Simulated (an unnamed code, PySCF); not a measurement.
Sc2(mu-Cl)2(Cl)4 (Cl6Sc2), SMILES [Cl][Sc]([Cl])[Cl].[Cl][Sc]([Cl])[Cl] (of the two monomers; the molecule is their bridged dimer), neutral, multiplicity 1.

Geometry: B3LYP-D3(BJ)/def2-SVP.

Vertical ionisation energy (IE) and electron affinity (EA) in eV. Rows of orbital energies are one-electron estimates. Where ΔSCF, EOM or ADC give a negative EA the extra electron is unbound and the value depends on the basis.

```
level                                                                       IE          EA
------------------------------------------------------------------  ----------  ----------
−ε(HOMO), −ε(LUMO), CAM-B3LYP/def2-SVP (PySCF)                           10.55        2.42
−ε(HOMO), −ε(LUMO), PBE/def2-SVP (PySCF)                                  7.86        4.29
ΔSCF, PBE/def2-SVPD (unnamed code), final states of multiplicity 2 and 2  (withheld)  (withheld)
```

**Question.** Complete the blanks. (An estimate is asked for; the answer gives what the named calculation found.)

**Answer.** 
- ΔSCF, PBE/def2-SVPD (unnamed code), final states of multiplicity 2 and 2, IE: 10.29
- ΔSCF, PBE/def2-SVPD (unnamed code), final states of multiplicity 2 and 2, EA: 2.29

**Question.** What vertical singlet–triplet gap does ΔSCF give with PBE/def2-SVPD (unnamed code)? (An estimate is asked for; the answer gives what the named calculation found.)

**Answer.** 3.97 eV (triplet above singlet where positive).
